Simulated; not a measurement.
Results of a calculation; reference values are marked as such.
Rb+, configuration [Kr] (the NIST ground configuration).

Code: a radial shooting solver on a logarithmic mesh with Libxc functionals. Model: scalar-relativistic Kohn-Sham, BLYP, spin-polarised, spherical densities, point nucleus.

Energy parts (hartree):
total: -2981.50836
kinetic: 3053.70803
electron-nucleus: -7177.31852
Hartree: 1243.12176
exchange-correlation: -101.01962

Orbitals (lengths in bohr, moments of r in powers of bohr; r(90%) holds 90 % of the orbital's charge):
| orbital | occ. | eigenvalue (hartree) | r(90%) | <r^2> |
|---|---|---|---|---|
| 1s | 2 | -552.8154 | 0.0721 | 0.002187 |
| 2s | 2 | -74.02554 | 0.275 | 0.03729 |
| 2p | 6 | -65.65688 | 0.253 | 0.02942 |
| 3s | 2 | -11.15060 | 0.759 | 0.2997 |
| 3p | 6 | -8.46785 | 0.790 | 0.3148 |
| 3d | 10 | -4.02875 | 0.856 | 0.3385 |
| 4s | 2 | -1.37758 | 2.14 | 2.404 |
| 4p | 6 | -0.78921 | 2.61 | 3.426 |

The highest occupied level is 4p at -21.475 eV. Summed over all electrons, <r^2> = 31.50 bohr^2, which gives a Langevin (diamagnetic) susceptibility term of -24.9 x 10^-6 cm^3/mol.

Time and hardware: the calculation behind this took 0.24 s on one thread (processor not recorded).
